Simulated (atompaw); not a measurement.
# What the settings do to the PAW (atompaw) potential of I (Z = 53)

Base potential:

* Element: I
* Generator: atompaw 4.2.0.5
* Type: PAW
* Functional: PBE
* Relativity: scalar-relativistic
* Frozen core: [Kr]
* Valence charge: 17
* Reference configuration: 4d10 5s1.5 5p5.5
* Partial waves: 5s (bound): rc 1.60 bohr; 5s channel at -0.15 Ry: rc 1.60 bohr; 5p (bound): rc 1.60 bohr; 5p channel at 0.3 Ry: rc 1.60 bohr; 4d (bound): rc 1.60 bohr; 4d channel at -2.8 Ry: rc 1.60 bohr
* Local potential: vpsmatchnc scheme with l = 3 at 0 Ry, radius 1.55 bohr
* Core correction: smooth core density matched at 1.55 bohr
* Augmentation charge: gaussian compensation charge, radius 1.25 bohr; PAW radius 1.60 bohr; waves and projectors: custom polynom2 7 10 vanderbiltortho

Cutoffs, loose and tight: the cutoffs (Ry, on a coarse ladder) from which the occupation-weighted sum of valence levels, in a spherical-Bessel basis at the reference potential, stays within 10 and 1 mRy of its value at 400 Ry. They see the waves, projectors and local potential, not the compensation charge or the core. A dash means not determined.

A true bound ghost makes a file unfit for plane-wave use even where its test errors are small: the radial tests pick states by their node count and pass the ghost by.

| change | outcome | cutoff, loose | cutoff, tight | bound ghosts |
| --- | --- | --- | --- | --- |
| base | generated | 180 Ry | over 300 Ry | s, p |
| wave 4d channel at -2.8 Ry: rc 1.60 bohr becomes 4d channel at -2.8 Ry: rc 0.82 bohr | failed: atompaw: The overlap operator has at least one negative eigenvalue! | – | – | – |
| wave 4d channel at -2.8 Ry: rc 1.60 bohr becomes 4d channel at -2.8 Ry: rc 0.98 bohr | failed: atompaw: The overlap operator has at least one negative eigenvalue! | – | – | – |
| wave 4d channel at -2.8 Ry: rc 1.60 bohr becomes 4d channel at -2.8 Ry: rc 1.06 bohr | failed: atompaw: The overlap operator has at least one negative eigenvalue! | – | – | – |
| wave 4d channel at -2.8 Ry: rc 1.60 bohr becomes 4d channel at -2.8 Ry: rc 1.16 bohr | generated | 180 Ry | over 300 Ry | s, p, d |
| wave 4d channel at -2.8 Ry: rc 1.60 bohr becomes 4d channel at -2.8 Ry: rc 1.26 bohr | generated | 180 Ry | over 300 Ry | s, p, d |
| wave 4d channel at -2.8 Ry: rc 1.60 bohr becomes 4d channel at -2.8 Ry: rc 1.34 bohr | generated | 180 Ry | over 300 Ry | s, p, d |
| wave 4d channel at -2.8 Ry: rc 1.60 bohr becomes 4d channel at -2.8 Ry: rc 1.54 bohr | generated | 180 Ry | over 300 Ry | s, p |

(1) What comes out with this change to the base: wave 4d channel at -2.8 Ry: rc 1.60 bohr becomes 4d channel at -2.8 Ry: rc 1.46 bohr?

## Answers

(1) outcome: generated; cutoff, loose: 200 Ry; cutoff, tight: over 300 Ry; bound ghosts: s, p, d.

Cost: 9 timed runs behind this (3 unconverged or failed) lasted 2.6 to 3.2 s of wall time each (median 3 s), on one thread (processor not recorded).
